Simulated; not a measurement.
Start from `N=C[SiH2]CBr` and change one atom or group to get `B[SiH2]C=N`.

PBE0-D4/def2-TZVP geometries, multiplicity 1. Each molecule was computed in one conformer, which needn't be the lowest.

Scalar relativity is left out up to krypton. Spin–orbit coupling is left out; it splits and shifts lone-pair levels of the heavy atoms by tenths of an eV.

| property | `N=C[SiH2]CBr` |
| --- | --- |
| size of the dipole moment (B3LYP/def2-TZVPP) / D | 2.09 |
| LUMO energy (ωB97M-V/def2-TZVPP) / eV | 1.06 |
| HOMO–LUMO gap (B3LYP/def2-TZVPP) / eV | 5.94 |
| HOMO–LUMO gap (PBE/def2-TZVPP) / eV | 3.88 |
| size of the dipole moment (ωB97M-V/def2-TZVPP) / D | 2.10 |
| HOMO–LUMO gap (PBE0/def2-TZVPP) / eV | 6.39 |

Question: What does the change do to each property? (Estimate.)

Answer: the program gave:
```tsv
property	`B[SiH2]C=N`	shift
size of the dipole moment (B3LYP/def2-TZVPP) / D	1.92	-0.17
LUMO energy (ωB97M-V/def2-TZVPP) / eV	-0.73	-1.79
HOMO–LUMO gap (B3LYP/def2-TZVPP) / eV	4.12	-1.82
HOMO–LUMO gap (PBE/def2-TZVPP) / eV	2.25	-1.63
size of the dipole moment (ωB97M-V/def2-TZVPP) / D	2.00	-0.10
HOMO–LUMO gap (PBE0/def2-TZVPP) / eV	4.53	-1.86
```

With PBE0 the HOMO rises by 0.31 eV and the LUMO falls by 1.56 eV, so the gap narrows by about 1.87 eV. PBE moves the HOMO by 0.20 eV and ωB97M-V by 0.32 eV. Dipoles are sizes alone; their direction can turn.

B3LYP here is the variant with VWN-RPA as its local correlation; programs differ in this.

Positive LUMOs are unbound, so they and the gaps depend on the basis.

Wall times of runs on species here (10 to 11 atoms): PBE0-D4/def2-TZVPP single point (2 runs), 2.6 to 4.7 s each on 2 to 4 threads; B97M-V/def2-TZVPP single point, 10 s on 2 threads; wB97M-V/def2-TZVPP single point (2 runs), 11 to 18 s each on 2 to 4 threads; PBE0-D4/def2-TZVP relaxation (2 runs), 55 to 77 s each on 2 to 4 threads; PBE0-D4/def2-TZVP vibrational analysis, 2 min on 2 threads. They ran on Arm Neoverse V1 or Arm Neoverse V2. The hosts were shared with other jobs. The program was a development build.
